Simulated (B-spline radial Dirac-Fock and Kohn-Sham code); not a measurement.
## Energy-loss ionisation edge L2 (2p1/2) of I

System: atomic iodine, configuration [Kr] 4d10 5s2 5p5. Level of theory: the first Born approximation with generalised oscillator strengths from a Dirac-Hartree-Slater potential (longitudinal and transverse terms; continuum final states only, so no white lines or fine structure); a radial B-spline solver. The edge is taken at 4852.0 eV (tabulated value).

Edge shape dσ/dE in barn per eV:

```csv
E − edge (eV),"60 kV, 10 mrad","60 kV, 50 mrad","120 kV, 100 mrad"
1,0.00530,0.0869,0.175
3,0.00633,0.104,0.209
6,0.00650,0.107,0.215
10,0.00615,0.101,0.205
15,0.00586,0.0971,0.200
20,0.00566,0.0939,0.194
30,0.00556,0.0923,0.190
40,0.00561,0.0930,0.192
50,0.00563,0.0935,0.193
65,0.00558,0.0928,0.192
80,0.00548,0.0913,0.189
100,0.00537,0.0897,0.187
125,0.00526,0.0882,0.185
150,0.00513,0.0863,0.182
200,0.00486,0.0823,0.175
250,0.00462,0.0788,0.170
300,0.00438,0.0752,0.164
```

For the first setting the maximum lies 6 eV above the edge. The intensity 300 eV above the edge is 67 % of the maximum.

Values without a named source are computed, but for edge energies of neutral atoms, which are taken from tables.
